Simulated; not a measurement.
One change: `N=[C](N)[InH2]` becomes `N=[C](N)[GeH3]`.

PBE0-D4/def2-TZVP geometries, multiplicity 1. Each molecule was computed in one conformer, which needn't be the lowest.

Elements past krypton have def2 core potentials. Scalar relativity is left out up to krypton.

```json
{"property": "LUMO energy (PBE0/def2-TZVPP) / eV", "`N=[C](N)[InH2]`": "-2.03"}
{"property": "HOMO–LUMO gap (B3LYP/def2-TZVPP) / eV", "`N=[C](N)[InH2]`": "4.02"}
{"property": "size of the dipole moment (PBE/def2-TZVPP) / D", "`N=[C](N)[InH2]`": "2.11"}
{"property": "HOMO energy (PBE/def2-TZVPP) / eV", "`N=[C](N)[InH2]`": "-5.28"}
{"property": "LUMO energy (PBE/def2-TZVPP) / eV", "`N=[C](N)[InH2]`": "-2.75"}
{"property": "size of the dipole moment (ωB97M-V/def2-TZVPP) / D", "`N=[C](N)[InH2]`": "2.48"}
```

(1) What does the change do to each property? (Estimate.)

Results:

(1) Computed: 
| property | `N=[C](N)[GeH3]` | shift |
| --- | --- | --- |
| LUMO energy (PBE0/def2-TZVPP) / eV | 0.23 | 2.26 |
| HOMO–LUMO gap (B3LYP/def2-TZVPP) / eV | 6.91 | 2.89 |
| size of the dipole moment (PBE/def2-TZVPP) / D | 3.17 | 1.06 |
| HOMO energy (PBE/def2-TZVPP) / eV | -5.84 | -0.56 |
| LUMO energy (PBE/def2-TZVPP) / eV | -0.75 | 2.00 |
| size of the dipole moment (ωB97M-V/def2-TZVPP) / D | 3.20 | 0.72 |

With PBE0 the HOMO falls by 0.64 eV and the LUMO rises by 2.26 eV, so the gap widens by about 2.90 eV. PBE moves the HOMO by -0.56 eV and ωB97M-V by -0.70 eV. Dipoles are sizes alone; their direction can turn.

B3LYP here is the variant with VWN-RPA as its local correlation; programs differ in this.

Positive LUMOs are unbound, so they and the gaps depend on the basis.

Wall times of runs on species here (9 to 10 atoms): PBE0-D4/def2-TZVPP single point (2 runs), 2.6 to 4 s each on 2 to 4 threads; B97M-V/def2-TZVPP single point, 13 s on 2 threads; wB97M-V/def2-TZVPP single point (2 runs), 10 to 17 s each on 2 to 4 threads; PBE0-D4/def2-TZVP relaxation (2 runs), 34 to 97 s each on 2 to 4 threads; PBE0-D4/def2-TZVP vibrational analysis, 3 min on 2 threads. The processor was Arm Neoverse V1. The hosts were shared, and the program was a development build.
